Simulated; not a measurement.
Species: Fr. Configuration: [Hg] 6p5.75 7s1 6d0.25 (fractional occupations, a model configuration). Calculated with a radial shooting solver on a logarithmic mesh with Libxc functionals: Dirac Kohn-Sham, PBEsol, spin-unpolarised, spherical densities, finite nucleus; open shells fill j = l - 1/2 first; Fermi nuclear charge, rms radius 5.6951 fm.

Radial electron density D(r) = 4 pi r^2 rho(r):

r (bohr)  D(r) (e/bohr)
0.003125          68.99
0.003697          80.99
0.004373          93.39
0.005173          105.5
0.00612           116.3
0.007239          124.8
0.008564          129.9
0.01013           131.1
0.01198           128.4
0.01418           123.1
0.01677           117.7
0.01984           115.5
0.02347           119.5
0.02776           130.6
0.0331            147.1
0.03916           161.0
0.04632           166.0
0.05479           158.8
0.06481           144.1
0.07667           133.4
0.0907            136.4
0.1073            150.2
0.1269            158.9
0.1501            147.1
0.1776            118.9
0.2101            96.74
0.2485            96.65
0.294             108.4
0.3478            107.9
0.4114            86.58
0.4906            57.48
0.5803            40.02
0.6865            33.65
0.812             29.77
0.9606            23.36
1.136             16.09
1.344             10.80
1.59              7.837
1.881             5.943
2.225             4.221
2.632             2.632
3.114             1.449
3.683            0.7678
4.357            0.4499
5.154            0.3033
6.097            0.2059
7.27             0.1182
8.6             0.05697
10.17           0.02283
12.03          0.007854
14.24          0.002418
16.84         0.0006840
19.92         0.0001723

D(r) has 4 maxima, at r = 0.00973, 0.0456, 0.127, 0.318 bohr, and minima at 0.0195, 0.0804, 0.228 bohr, inside which lie 2.04, 10.93, 30.10 electrons.

Timing: the calculation behind this took 0.27 s of wall time on one thread of Arm Neoverse N1. The host was shared, so the time is rough.
